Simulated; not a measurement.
Species: Cn. Configuration: [Rn] 5f14 6d10 7s2 (a chosen configuration; the ground configuration is not known).

All-electron calculation, non-relativistic Kohn-Sham, PBE, spin-polarised, spherical densities, point nucleus; relativity is left out, which matters for an element this heavy. Program: a radial shooting solver on a logarithmic mesh with Libxc functionals.

Energy parts (eV):
total: -1114117.33
kinetic: 1113934.94
electron-nucleus: -2640850.04
Hartree: 429140.69
exchange-correlation: -16342.92

Orbitals (lengths in bohr, moments of r in powers of bohr; r(max) is where P^2 peaks):
orbital  occ.  eigenvalue (eV)    r(max)       <r^4>      <r>
1s          2        -151137.3  0.008959   1.482e-07  0.01348
2s          2        -27285.65   0.04822  0.00002247  0.05603
2p          6        -26569.12   0.03723  0.00001378  0.04714
3s          2        -7348.954    0.1288   0.0006803   0.1374
3p          6        -6982.884    0.1202   0.0005787   0.1297
3d         10        -6298.375   0.09290   0.0003547   0.1116
4s          2        -2069.938    0.2739     0.01143   0.2836
4p          6        -1889.362    0.2693     0.01129   0.2804
4d         10        -1549.723    0.2551     0.01064   0.2714
4f         14        -1070.875    0.2089    0.008529   0.2498
5s          2        -503.3141    0.5356      0.1616   0.5540
5p          6        -424.1813    0.5436      0.1811   0.5669
5d         10        -280.2341    0.5603      0.2365   0.5975
5f         14         -95.8822    0.5953      0.4668   0.6798
6s          2         -78.6297     1.080       3.216    1.164
6p          6         -52.5686     1.147       4.672    1.264
6d         10         -12.3252     1.366       17.95    1.664
7s          2          -4.8530     2.800       286.4    3.397

The highest occupied level is 7s at -4.853 eV. The electron density at the nucleus is 1.021e+06 e/bohr^3.

Timing: the run behind this took 0.53 s (wall time) on one thread (processor not recorded).
